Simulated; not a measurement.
`NC(S)C[SiH3]` + `BO` → `BOC(N)S` + `C[SiH3]`  (substitution at a C–C bond)

Program: an electronic-structure code. Geometries: PBE0-D4/def2-TZVP. ΔE: electronic, gas phase. CCSD(T)/CBS adds triple-zeta CCSD(T) − MP2 to the extrapolated MP2 energy (def2 sets, frozen cores). This one scheme is used for every species. DFT in def2-TZVPP. One conformer a species, not always the lowest.

| level | ΔE (eV) |
| --- | --- |
| ωB97M-V | 0.12 |
| MP2/def2-TZVPP | 0.21 |

Task: What does CCSD(T)/CBS give? (Best estimate.)

Result: The calculation gave: +0.18 eV. The listed levels differ from it by -0.06, 0.03 eV.

Largest T1 diagnostic among the species: 0.014.

In def2-TZVPP, CCSD(T) changes the Hartree–Fock value by +0.14 eV (the triples alone add +0.01 eV) and MP2 changes it by +0.21 eV. From PBE to PBE0 (25 % exact exchange), in def2-TZVPP and without D4, ΔE moves by +0.04 eV. The D4 term adds +0.08 eV with B3LYP and +0.04 eV with PBE0; it sums over pairs of atoms, weighted by their polarisabilities, and B3LYP, whose exchange is more repulsive, gets the larger term.

B3LYP here is the variant with VWN-RPA as its local correlation; programs differ in this.

CCSD(T)/CBS has its own doubt, a few kJ/mol and more with outer-core shells, so smaller differences from it don't rank the levels.

Wall-clock times of runs on species here (5 to 14 atoms): PBE0-D4/def2-TZVPP single point (4 runs), 0.65 to 4.5 s each; CCSD(T)/def2-TZVPP single point (4 runs), 2.5 s to 13 min each. They ran on 2 to 4 threads of Arm Neoverse V1 or Arm Neoverse V2 (where recorded). Some hosts were shared with other jobs. The program was a development build.
